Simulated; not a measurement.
Task: The mean radii <r> (bohr) of the occupied orbitals of an atom or ion are listed with their occupations. Calculated with a radial shooting solver on a logarithmic mesh with Libxc functionals: Dirac Kohn-Sham, PBE, spin-unpolarised, spherical densities, point nucleus.

| orbital | occ. | <r> |
|---|---|---|
| 1s1/2 | 2 | 0.01044 |
| 2s1/2 | 2 | 0.04296 |
| 2p1/2 | 2 | 0.03382 |
| 2p3/2 | 4 | 0.04655 |
| 3s1/2 | 2 | 0.1134 |
| 3p1/2 | 2 | 0.1055 |
| 3p3/2 | 4 | 0.1282 |
| 3d3/2 | 4 | 0.1095 |
| 3d5/2 | 6 | 0.1158 |
| 4s1/2 | 2 | 0.2439 |
| 4p1/2 | 2 | 0.2403 |
| 4p3/2 | 4 | 0.2822 |
| 4d3/2 | 4 | 0.2742 |
| 4d5/2 | 6 | 0.2856 |
| 4f5/2 | 6 | 0.2655 |
| 4f7/2 | 8 | 0.2709 |
| 5s1/2 | 2 | 0.4868 |
| 5p1/2 | 2 | 0.4978 |
| 5p3/2 | 4 | 0.5825 |
| 5d3/2 | 4 | 0.6225 |
| 5d5/2 | 6 | 0.6491 |
| 6s1/2 | 2 | 1.023 |
| 6p1/2 | 2 | 1.107 |
| 5f5/2 | 6 | 0.7915 |
| 5f7/2 | 8 | 0.8117 |
| 6p3/2 | 4 | 1.340 |
| 6d3/2 | 4 | 1.722 |

Name the element and its charge. Open shells, if any, fill j = l - 1/2 first.

Result: Z = 108, hassium, charge +4: Hs4+ in [Rn] 5f14 6d4. The 1s radius gives Z: for a bare nucleus <r> = (2 gamma + 1)/(2Z) with gamma = sqrt(1 - (Z/c)^2), 0.01033 bohr for Z = 108, and screening makes it slightly larger (0.01044 here). The occupations add up to 104, and the charge is Z minus that.

The run behind this took 0.24 s (wall time) on one thread (processor not recorded).
